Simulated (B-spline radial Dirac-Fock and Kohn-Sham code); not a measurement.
# X-ray scattering factor of Rn⁸⁵⁺

System: Rn⁸⁵⁺ in the configuration 1s1.

These are calculated numbers from an atomic code on a B-spline grid; the model is Dirac-Fock orbitals of the configuration average with a finite nucleus. f₀ is the Fourier transform of the spherical electron density, S the Waller-Hartree incoherent function, and s = sin θ/λ. The electron scattering factor follows from the Mott-Bethe formula f_e = 0.023934 Å⁻¹·(Z − f₀)/s².

| s (Å⁻¹) | f₀ | S | f_e (Å) |
| --- | --- | --- | --- |
| 0 | 1.000 | 0.000 | – |
| 0.05 | 1.000 | 0.000 | 813.756 |
| 0.1 | 1.000 | 0.000 | 203.439 |
| 0.15 | 1.000 | 0.000 | 90.417 |
| 0.2 | 1.000 | 0.000 | 50.860 |
| 0.25 | 1.000 | 0.000 | 32.550 |
| 0.3 | 1.000 | 0.000 | 22.604 |
| 0.35 | 1.000 | 0.001 | 16.607 |
| 0.4 | 1.000 | 0.001 | 12.715 |
| 0.45 | 1.000 | 0.001 | 10.046 |
| 0.5 | 0.999 | 0.001 | 8.138 |
| 0.6 | 0.999 | 0.002 | 5.651 |
| 0.7 | 0.999 | 0.002 | 4.152 |
| 0.8 | 0.999 | 0.003 | 3.179 |
| 0.9 | 0.998 | 0.004 | 2.512 |
| 1 | 0.998 | 0.005 | 2.034 |
| 1.1 | 0.997 | 0.005 | 1.681 |
| 1.2 | 0.997 | 0.007 | 1.413 |
| 1.4 | 0.996 | 0.009 | 1.038 |
| 1.6 | 0.994 | 0.012 | 0.795 |
| 1.8 | 0.993 | 0.015 | 0.628 |
| 2 | 0.991 | 0.018 | 0.509 |
| 2.5 | 0.986 | 0.028 | 0.326 |
| 3 | 0.980 | 0.040 | 0.226 |
| 3.5 | 0.973 | 0.054 | 0.166 |
| 4 | 0.965 | 0.069 | 0.127 |
| 5 | 0.946 | 0.105 | 0.081 |
| 6 | 0.924 | 0.147 | 0.057 |

f₀ starts at the number of electrons, 1. The sum of ⟨r²⟩ over the electrons is 0.0003081 bohr². For an ion f_e diverges as s goes to zero, because of the net charge.
